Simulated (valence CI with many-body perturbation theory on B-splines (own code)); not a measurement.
## Md⁶⁸⁺: E2, M1 decay

Method: configuration interaction combined with many-body perturbation theory (CI+MBPT): five valence electrons over a frozen Dirac-Fock core [Ar] 3d10, a basis of 11 s, 11 p, 10 d, 8 f, 5 g, 2 h functions for each j, with the one-electron correlation potential Σ1, the two-electron term Σ2, the three-electron term Σ3, Breit, model QED; selected CI, second order for the rest, scaled by the run's own slope (own B-spline code, finite nucleus).

No measured spectrum was set against this ion. As an estimate, large intervals hold to a few tenths of a per cent, small ones and those within an open d or f shell to about a per cent. Among the levels kept, up to 2100 cm⁻¹ of a level comes from second order outside the variational space, and about a tenth of that is noise between levels of different J, which matters for small intervals.

Lines 1 to 23 of 23 in falling wavelength, among levels below 12480 × 10³ cm⁻¹, chosen from the decays that carry over 1 % of a level's rate. Wavelengths and rates use the calculated energies. Electric multipoles are in the length gauge, E1 and E2 with the static RPA response of the core. S is in atomic units (e²a₀⁴ for E2 and M2, e²a₀⁶ for E3), for M1 in squared Bohr magnetons. Weak lines are less certain than strong ones. Lines between different terms over intervals too small for the method are left out, as are lines whose strength nearly cancels.

Levels are named by their leading jj configuration (3d3/2^4 stands for four electrons in 3d with j = 3/2), which in mixed levels can hold well under half, so a name can repeat and another be missing. Letters in brackets count levels of one name in rising energy.

```csv
λ vac (nm),Upper,Lower,Type,A (s⁻¹),S (a.u.)
12.15,(4s^2 4p1/2 4p3/2 4d5/2) J=9/2,(4s^2 4p1/2 4p3/2 4d3/2) J=7/2,M1,6.13e+06,4.07e+00
2.500,(4s^2 4p1/2 4p3/2 4d5/2) J=7/2 [a],(4s^2 4p1/2^2 4d5/2) J=5/2,M1,6.72e+08,3.11e+00
2.454,(4s^2 4p1/2 4p3/2 4d5/2) J=9/2,(4s^2 4p1/2^2 4d5/2) J=5/2,E2,9.95e+07,7.90e-03
2.436,(4s^2 4p3/2^2 4d5/2) J=5/2 [a],(4s^2 4p1/2 4p3/2 4d5/2) J=3/2 [b],M1,4.22e+08,1.36e+00
2.433,(4s^2 4p1/2 4p3/2 4d3/2) J=1/2 [a],(4s^2 4p1/2^2 4d3/2) J=3/2,M1,7.35e+08,7.84e-01
2.431,(4s^2 4p1/2 4p3/2^2) J=3/2,(4s^2 4p1/2^2 4p3/2) J=3/2,M1,1.16e+09,2.47e+00
2.431,(4s^2 4p1/2 4p3/2^2) J=3/2,(4s^2 4p1/2^2 4p3/2) J=3/2,E2,5.50e+07,1.67e-03
2.425,(4s^2 4p3/2^3) J=3/2,(4s^2 4p1/2 4p3/2^2) J=1/2,M1,2.88e+08,6.08e-01
2.399,(4s^2 4p1/2 4p3/2 4d3/2) J=7/2,(4s^2 4p1/2^2 4d3/2) J=3/2,E2,1.16e+08,6.60e-03
2.394,(4s^2 4p1/2 4p3/2^2) J=5/2,(4s^2 4p1/2^2 4p3/2) J=3/2,E2,1.96e+08,8.27e-03
2.394,(4s^2 4p1/2 4p3/2^2) J=5/2,(4s^2 4p1/2^2 4p3/2) J=3/2,M1,1.95e+08,5.95e-01
2.374,(4s^2 4p3/2^3) J=3/2,(4s^2 4p1/2 4p3/2^2) J=5/2,E2,3.13e+08,8.43e-03
2.374,(4s^2 4p3/2^3) J=3/2,(4s^2 4p1/2 4p3/2^2) J=5/2,M1,3.05e+08,6.06e-01
2.344,(4s^2 4p1/2 4p3/2^2) J=1/2,(4s^2 4p1/2^2 4p3/2) J=3/2,M1,6.21e+08,5.93e-01
2.344,(4s^2 4p1/2 4p3/2^2) J=1/2,(4s^2 4p1/2^2 4p3/2) J=3/2,E2,1.56e+08,1.98e-03
2.340,(4s^2 4p3/2^2 4d5/2) J=5/2 [a],(4s^2 4p1/2 4p3/2 4d5/2) J=5/2 [a],M1,8.27e+07,2.35e-01
2.339,(4s^2 4p3/2^3) J=3/2,(4s^2 4p1/2 4p3/2^2) J=3/2,M1,1.23e+09,2.34e+00
2.326,(4s^2 4p3/2^2 4d5/2) J=5/2 [a],(4s^2 4p1/2 4p3/2 4d5/2) J=3/2 [a],M1,1.03e+08,2.88e-01
2.318,(4s^2 4p3/2^2 4d5/2) J=5/2 [a],(4s^2 4p1/2 4p3/2 4d5/2) J=9/2,E2,1.53e+08,5.50e-03
2.279,(4s^2 4p3/2^2 4d5/2) J=5/2 [a],(4s^2 4p1/2 4p3/2 4d5/2) J=7/2 [a],M1,6.59e+08,1.73e+00
1.307,(4s 4p1/2^2 4p3/2 4d3/2) J=7/2,(4s^2 4p1/2^2 4p3/2) J=3/2,E2,2.13e+09,5.81e-03
1.304,(4s 4p1/2^2 4d3/2^2) J=5/2,(4s^2 4p1/2^2 4d3/2) J=3/2,E2,4.06e+09,8.18e-03
1.288,(4s 4p1/2^2 4d3/2^2) J=1/2,(4s^2 4p1/2^2 4d3/2) J=3/2,E2,2.97e+09,1.88e-03
```

A run of the calculation behind this took 4.9 min of wall time on one thread of Arm Neoverse V2. The host was shared, so the time is rough.
